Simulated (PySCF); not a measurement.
**Telling isomers of C4H8O2Si2 apart by NMR**

PySCF 2.14 calculation with GFN2-xTB geometry and GIAO PBE0/pcSseg-1 shieldings; fast rotation and ring inversion assumed for equivalent nuclei, single conformer, no solvent model, non-relativistic Hamiltonian.

δ = σ(ref) − σ, references computed at the same level: TMS for ¹H (σref 31.72) and ¹³C (σref 186.93). Where no couplings were computed, multiplicities follow the n + 1 count of equivalent neighbours, and m marks all less simple cases (inequivalent or close neighbours, rings, F or P nearby). Acid and N–H amide carbonyl carbons lie up to 10 ppm further downfield in solution (hydrogen bonding). Shifts are as computed. Against solution values, carbons near 30 ppm lie about +3 ppm off and those near 130 ppm about +5 ppm. Of 1211 compounds with measured shifts, 218 miss one by over three times the rms of a fit or turn the order of signals round; such compounds aren't used in these exercises. OH and NH positions are gas-phase values without hydrogen bonding to other molecules.

(1) Tabulate the signals of `C#C[C@H]([SiH2][SiH3])C(=O)O`, `[SiH3]OC1=CC=C[SiH2]O1`, `C#C[Si](O)(O)[SiH2]C=C`, `C=CC#C[Si@H](O)O[SiH3]` and their relative energies.

(2) What is the quickest way to tell [SiH3]OC1=CC=C[SiH2]O1 from C=CC#C[Si@H](O)O[SiH3]?

(3) What is the quickest way to tell C#C[C@H]([SiH2][SiH3])C(=O)O from C#C[Si](O)(O)[SiH2]C=C?

(4) What is the quickest way to tell C#C[C@H]([SiH2][SiH3])C(=O)O from [SiH3]OC1=CC=C[SiH2]O1?

Results:

(1) 
| SMILES | carbon types | δC | δH | E rel. (kcal/mol) |
| --- | --- | --- | --- | --- |
| C#C[C@H]([SiH2][SiH3])C(=O)O | 2×C 2×CH | 181.9, 83.6, 80.0, 23.1 | 6.21 (br s, 1H), 4.31 (m, 1H), 4.24 (m, 1H), 3.76 (m, 3H), 3.41 (m, 1H), 1.82 (d, 1H) | 66.0 |
| [SiH3]OC1=CC=C[SiH2]O1 | 1×C 3×CH | 163.8, 155.4, 99.9, 84.1 | 7.16 (m, 1H), 6.07 (m, 2H), 4.88 (m, 1H), 4.87 (s, 3H), 4.64 (d, 1H) | 7.1 |
| C#C[Si](O)(O)[SiH2]C=C | 1×C 2×CH 1×CH2 | 147.5, 135.3, 98.2, 93.7 | 6.96 (m, 1H), 6.52 (m, 1H), 6.39 (m, 1H), 4.06 (d, 2H), 1.91 (s, 1H), 1.90 (br s, 2H) | 25.0 |
| C=CC#C[Si@H](O)O[SiH3] | 2×C 1×CH 1×CH2 | 140.2, 124.4, 107.4, 101.2 | 6.24 (m, 1H), 6.09 (m, 1H), 6.00 (m, 1H), 5.20 (s, 3H), 4.63 (s, 1H), 2.28 (br s, 1H) | 0.0 |

Energies are electronic energies at PBE0/pcSseg-1 on these geometries, without zero-point or thermal terms, each for the one conformer computed, which needn't be the lowest.

(2) Both give the same number of carbon signals, but DEPT or the intensities differ. The first has an alkene carbon bearing oxygen (C) at 163.8 ppm, the second a terminal =CH2 carbon at 140.2 ppm. In the proton spectra the most deshielded non-exchanging signals are 7.16 (m, 1H) and 6.24 (m, 1H).

(3) Both give the same number of carbon signals, but DEPT or the intensities differ. The first has a carboxylic acid carbon (C) at 181.9 ppm, the second a terminal =CH2 carbon at 147.5 ppm. In the proton spectra the most deshielded non-exchanging signals are 4.31 (m, 1H) and 6.96 (m, 1H).

(4) Both give the same number of carbon signals, but DEPT or the intensities differ. The first has an alkyne carbon (C) at 83.6 ppm, the second an alkene CH at 155.4 ppm. Their most deshielded carbons lie at 181.9 and 163.8 ppm. In the proton spectra the most deshielded non-exchanging signals are 4.31 (m, 1H) and 7.16 (m, 1H).

Cost: 4 timed runs behind this (PBE0/pcSseg-1 NMR shielding; inputs of 16 atoms) took 57 s to 1.8 min of wall time each, on one thread of Arm Neoverse N1 or Intel Xeon at 2.5 GHz. The hosts were shared with other jobs.
